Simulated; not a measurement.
Relaxation of Ge(OH)4 (intended: SMILES [OH][Ge]([OH])([OH])[OH]; torsions set: O1-Ge2-O3-H7 = 180 deg, O1-Ge2-O4-H8 = 90 deg). Method: B3LYP (VWN5)/def2-TZVP, restricted.

Input:
```yaml
crystal:
  periodic: [false, false, false]
  atoms:
    - { symbol: O, position_ang: [0.3721, 1.5049, -0.8116] }
    - { symbol: Ge, position_ang: [-0.0597, 0.1205, 0.1189] }
    - { symbol: O, position_ang: [-1.233, 0.4392, 1.3395] }
    - { symbol: O, position_ang: [-0.744, -1.0451, -0.9513] }
    - { symbol: O, position_ang: [1.3767, -0.4127, 0.8964] }
    - { symbol: H, position_ang: [-0.2597, 1.7881, -1.4694] }
    - { symbol: H, position_ang: [-1.4893, -0.3137, 1.8698] }
    - { symbol: H, position_ang: [-0.1231, -1.6582, -1.3417] }
    - { symbol: H, position_ang: [2.1599, -0.4232, 0.3494] }
basis:
  gaussian: { orbitals: def2-TZVP }
hamiltonian:
  xc: b3lyp5
magnetization:
  spin_polarized: false
relax:
  f_tol: 0.004
  max_steps: 150
  escape_saddle: false
```

Output:

```
[...]
integrals: 0.12 GiB planned
1169 factors; their error is unknown
mean field: 1.06 GiB planned
mean field -64772.36387778 eV, -2380.3404682231 hartree, gradient 1.8e-5 eV, S^2 0.000000; 0 other end points of the search recorded, 0 dependent functions left out
the calculation of the forces begins
reference -64772.36410801 eV, -2380.3404766842 hartree; 34, 34 occupied and 162, 162 virtual orbitals, 1169 factors
relax step   2: F+E_penalty+E_count = -64772.36387778 eV  Δ(F+E_penalty+E_count) = -1.245e-1 eV  max|allowed force component| = 5.249e-1 eV/Å  Δτ_max = 0.0521 Å  (32 SCF iters, accepted)
these checks for a lower state are left out or cut short: starts, cluster_reference, orbital_swaps, neighbouring_geometries, increment
integrals: 0.12 GiB planned
1169 factors; their error is unknown
mean field: 1.06 GiB planned
mean field -64772.40471630 eV, -2380.3419690114 hartree, gradient 2.4e-5 eV, S^2 0.000000; 0 other end points of the search recorded, 0 dependent functions left out
the calculation of the forces begins
reference -64772.40494794 eV, -2380.3419775240 hartree; 34, 34 occupied and 162, 162 virtual orbitals, 1169 factors
relax step   3: F+E_penalty+E_count = -64772.40471630 eV  Δ(F+E_penalty+E_count) = -4.084e-2 eV  max|allowed force component| = 2.644e-1 eV/Å  Δτ_max = 0.0618 Å  (31 SCF iters, accepted)
these checks for a lower state are left out or cut short: starts, cluster_reference, orbital_swaps, neighbouring_geometries, increment
integrals: 0.12 GiB planned
1169 factors; their error is unknown
mean field: 1.07 GiB planned
mean field evaluation 32: about -64771.9437 eV, gradient 1.1e1 eV
mean field -64772.42575622 eV, -2380.3427422141 hartree, gradient 1.8e-5 eV, S^2 0.000000; 0 other end points of the search recorded, 0 dependent functions left out
the calculation of the forces begins
reference -64772.42598629 eV, -2380.3427506688 hartree; 34, 34 occupied and 162, 162 virtual orbitals, 1169 factors
relax step   4: F+E_penalty+E_count = -64772.42575622 eV  Δ(F+E_penalty+E_count) = -2.104e-2 eV  max|allowed force component| = 2.230e-1 eV/Å  Δτ_max = 0.1424 Å  (32 SCF iters, accepted)
these checks for a lower state are left out or cut short: starts, cluster_reference, orbital_swaps, neighbouring_geometries, increment
integrals: 0.12 GiB planned
1169 factors; their error is unknown
mean field: 1.06 GiB planned
mean field -64772.45680233 eV, -2380.3438831374 hartree, gradient 1.8e-5 eV, S^2 0.000000; 0 other end points of the search recorded, 0 dependent functions left out
the calculation of the forces begins
reference -64772.45702993 eV, -2380.3438915016 hartree; 34, 34 occupied and 162, 162 virtual orbitals, 1169 factors
relax step   5: F+E_penalty+E_count = -64772.45680233 eV  Δ(F+E_penalty+E_count) = -3.105e-2 eV  max|allowed force component| = 3.440e-1 eV/Å  Δτ_max = 0.2000 Å  (38 SCF iters, accepted)
these checks for a lower state are left out or cut short: starts, cluster_reference, orbital_swaps, neighbouring_geometries, increment
integrals: 0.12 GiB planned
1169 factors; their error is unknown
mean field: 1.06 GiB planned
mean field -64772.48361687 eV, -2380.3448685537 hartree, gradient 1.8e-5 eV, S^2 0.000000; 0 other end points of the search recorded, 0 dependent functions left out
the calculation of the forces begins
reference -64772.48384442 eV, -2380.3448769160 hartree; 34, 34 occupied and 162, 162 virtual orbitals, 1169 factors
relax step   6: F+E_penalty+E_count = -64772.48361687 eV  Δ(F+E_penalty+E_count) = -2.681e-2 eV  max|allowed force component| = 1.134e-1 eV/Å  Δτ_max = 0.2000 Å  (38 SCF iters, accepted)
these checks for a lower state are left out or cut short: starts, cluster_reference, orbital_swaps, neighbouring_geometries, increment
integrals: 0.12 GiB planned
1169 factors; their error is unknown
mean field: 1.06 GiB planned
mean field -64772.49352585 eV, -2380.3452327021 hartree, gradient 1.4e-5 eV, S^2 0.000000; 0 other end points of the search recorded, 0 dependent functions left out
the calculation of the forces begins
reference -64772.49375317 eV, -2380.3452410558 hartree; 34, 34 occupied and 162, 162 virtual orbitals, 1169 factors
relax step   7: F+E_penalty+E_count = -64772.49352585 eV  Δ(F+E_penalty+E_count) = -9.909e-3 eV  max|allowed force component| = 1.279e-2 eV/Å  Δτ_max = 0.1106 Å  (33 SCF iters, accepted)
these checks for a lower state are left out or cut short: starts, cluster_reference, orbital_swaps, neighbouring_geometries, increment
integrals: 0.12 GiB planned
1169 factors; their error is unknown
mean field: 1.06 GiB planned
mean field evaluation 64: about -64772.4915 eV, gradient 3.6e-1 eV
mean field -64772.49161590 eV, -2380.3451625127 hartree, gradient 2.1e-5 eV, S^2 0.000000; 0 other end points of the search recorded, 0 dependent functions left out
the calculation of the forces begins
reference -64772.49184349 eV, -2380.3451708765 hartree; 34, 34 occupied and 162, 162 virtual orbitals, 1169 factors
relax step   8: F+E_penalty+E_count = -64772.49161590 eV  Δ(F+E_penalty+E_count) = +1.910e-3 eV  max|allowed force component| = 3.203e-1 eV/Å  Δτ_max = 0.0621 Å  (31 SCF iters, rejected (line search))
these checks for a lower state are left out or cut short: starts, cluster_reference, orbital_swaps, neighbouring_geometries, increment
integrals: 0.12 GiB planned
1169 factors; their error is unknown
mean field: 1.06 GiB planned
mean field -64772.49425452 eV, -2380.3452594802 hartree, gradient 1.9e-5 eV, S^2 0.000000; 0 other end points of the search recorded, 0 dependent functions left out
the calculation of the forces begins
reference -64772.49448171 eV, -2380.3452678292 hartree; 34, 34 occupied and 162, 162 virtual orbitals, 1169 factors
relax step   9: F+E_penalty+E_count = -64772.49425452 eV  Δ(F+E_penalty+E_count) = -7.287e-4 eV  max|allowed force component| = 5.104e-3 eV/Å  Δτ_max = 0.0310 Å  (32 SCF iters, accepted)
these checks for a lower state are left out or cut short: starts, cluster_reference, orbital_swaps, neighbouring_geometries, increment
integrals: 0.12 GiB planned
1169 factors; their error is unknown
mean field: 1.07 GiB planned
mean field -64772.49425910 eV, -2380.3452596485 hartree, gradient 1.8e-5 eV, S^2 0.000000; 0 other end points of the search recorded, 0 dependent functions left out
the calculation of the forces begins
reference -64772.49448620 eV, -2380.3452679942 hartree; 34, 34 occupied and 162, 162 virtual orbitals, 1169 factors
relax step  10: F+E_penalty+E_count = -64772.49425910 eV  Δ(F+E_penalty+E_count) = -4.582e-6 eV  max|allowed force component| = 6.087e-2 eV/Å  Δτ_max = 0.0257 Å  (32 SCF iters, accepted)
these checks for a lower state are left out or cut short: starts, cluster_reference, orbital_swaps, neighbouring_geometries, increment
integrals: 0.12 GiB planned
1169 factors; their error is unknown
mean field: 1.06 GiB planned
mean field -64772.49441139 eV, -2380.3452652451 hartree, gradient 1.8e-5 eV, S^2 0.000000; 0 other end points of the search recorded, 0 dependent functions left out
the calculation of the forces begins
reference -64772.49463847 eV, -2380.3452735901 hartree; 34, 34 occupied and 162, 162 virtual orbitals, 1169 factors
relax step  11: F+E_penalty+E_count = -64772.49441139 eV  Δ(F+E_penalty+E_count) = -1.523e-4 eV  max|allowed force component| = 7.987e-4 eV/Å  Δτ_max = 0.0031 Å  (34 SCF iters, accepted)
integrals: 0.12 GiB planned
1169 factors; their error is unknown
mean field: 1.06 GiB planned
mean field evaluation 96: about -64772.4944 eV, gradient 1.8e-5 eV
mean field -64772.49441139 eV, -2380.3452652450 hartree, gradient 1.8e-5 eV, S^2 0.000000; 1 other end points of the search recorded, 0 dependent functions left out
the calculation of the forces begins
reference -64772.49463847 eV, -2380.3452735901 hartree; 34, 34 occupied and 162, 162 virtual orbitals, 1169 factors
Total energy: -64772.49463847 eV, -2380.3452735901 hartree
Atom 0 at     0.398679     1.424100    -0.966966 Å, force    -0.000225    -0.000063     0.000342 eV/Å
Atom 1 at     0.000095    -0.000112    -0.000099 Å, force     0.000140     0.000227     0.000117 eV/Å
Atom 2 at    -1.094570     0.558680     1.269345 Å, force    -0.000473    -0.000616     0.000196 eV/Å
Atom 3 at    -0.845510    -1.305617    -0.838289 Å, force    -0.000799     0.000384     0.000074 eV/Å
Atom 4 at     1.541592    -0.677493     0.535603 Å, force    -0.000052     0.000546    -0.000041 eV/Å
Atom 5 at    -0.314185     2.072963    -0.974005 Å, force     0.000160    -0.000240    -0.000312 eV/Å
Atom 6 at    -1.670012    -0.144106     1.592175 Å, force     0.000591     0.000549    -0.000084 eV/Å
Atom 7 at    -0.238120    -1.926165    -1.256848 Å, force     0.000774    -0.000273    -0.000249 eV/Å
Atom 8 at     2.221931    -0.002450     0.639083 Å, force    -0.000116    -0.000514    -0.000043 eV/Å
Dipole moment:    -0.000111     0.000083     0.000188 e Å
```

Vibrations at the relaxed geometry, end of the output:

```
Atom 0 at     0.398679     1.424100    -0.966966 Å, force    -0.000310    -0.000179     0.000408 eV/Å
Atom 1 at     0.000095    -0.000111    -0.000099 Å, force     0.000162     0.000035    -0.000068 eV/Å
Atom 2 at    -1.094570     0.558680     1.269345 Å, force    -0.000479    -0.000610     0.000274 eV/Å
Atom 3 at    -0.845510    -1.305617    -0.838289 Å, force    -0.000735     0.000524     0.000148 eV/Å
Atom 4 at     1.541592    -0.677493     0.535603 Å, force    -0.000051     0.000579    -0.000020 eV/Å
Atom 5 at    -0.314185     2.072963    -0.974005 Å, force     0.000199    -0.000121    -0.000349 eV/Å
Atom 6 at    -1.670012    -0.144106     1.592175 Å, force     0.000585     0.000562    -0.000097 eV/Å
Atom 7 at    -0.238120    -1.926165    -1.256848 Å, force     0.000766    -0.000304    -0.000264 eV/Å
Atom 8 at     2.221931    -0.002450     0.639083 Å, force    -0.000136    -0.000486    -0.000033 eV/Å
Dipole moment:    -0.000109     0.000079     0.000182 e Å
Vibrations: 144.33 171.75 214.50 233.30 233.56 261.01 274.52 274.86 322.55 687.84 723.23 740.32 740.33 907.89 929.25 941.56 941.72 3822.94 3823.16 3823.84 3825.87 cm⁻¹, zero-point energy 1.490186 eV
```

Outcome: the intended bonds are there; minimum. Bonds are judged by distance (1.2 times the sum of covalent radii, 1.32 for bridging hydrogen, 1.5 where pieces are held stiffly; atoms across a flat four-ring of two O, N, S or halogen bridges, and doubly bridged s-block atoms, are not joined).
